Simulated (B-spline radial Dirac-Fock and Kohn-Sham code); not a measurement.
Two-hole binding energies of Fm²⁵⁺

System: Fm²⁵⁺, [Xe] 4f14 5d7.

Model: multi-electron Dirac-Fock with separately optimised hole states, Breit and Lamb-shift corrections added in first order. Program: an atomic code on a B-spline grid. U is the two-hole binding energy less the two single-hole energies, the effective repulsion of the holes after relaxation. Each two-hole energy is an average over J within one jj subconfiguration.

| holes | E(a) (eV) | E(b) (eV) | E(ab) (eV) | U (eV) |
| --- | --- | --- | --- | --- |
| 1s⁻¹ 3p1/2⁻¹ | 142586.0 | 7449.0 | 150288.2 | 253.2 |
| 1s⁻¹ 3p3/2⁻¹ | 142586.0 | 6077.4 | 148854.9 | 191.5 |
| 2s⁻¹ 2p1/2⁻¹ | 28251.3 | 27307.9 | 55951.3 | 392.1 |
| 2s⁻¹ 2p3/2⁻¹ | 28251.3 | 21533.4 | 50121.8 | 337.1 |
| 2p1/2⁻¹ 2p3/2⁻¹ | 27307.9 | 21533.4 | 49250.0 | 408.7 |
| 2p3/2⁻² | 21533.4 | 21533.4 | 43439.2 | 372.4 |
| 2s⁻¹ 3d5/2⁻¹ | 28251.3 | 5157.4 | 33580.1 | 171.4 |
| 2p1/2⁻¹ 3d5/2⁻¹ | 27307.9 | 5157.4 | ? | ? |
| 2p3/2⁻¹ 3p1/2⁻¹ | 21533.4 | 7449.0 | 29169.6 | 187.2 |
| 3p1/2⁻² | 7449.0 | 7449.0 | 15045.3 | 147.3 |
| 3p1/2⁻¹ 3p3/2⁻¹ | 7449.0 | 6077.4 | 13651.5 | 125.1 |
| 4f7/2⁻² | 1217.3 | 1217.3 | 2498.9 | 64.4 |
| 5p1/2⁻² | 974.9 | 974.9 | 1990.4 | 40.5 |
| 5p1/2⁻¹ 5p3/2⁻¹ | 974.9 | 866.2 | 1877.7 | 36.5 |

Problem. Give the missing two-hole energy and U.

Solution. E(ab) = 32640.6 eV and U = 175.3 eV.

Values without a named source are computed, but for edge energies of neutral atoms, which are taken from tables.
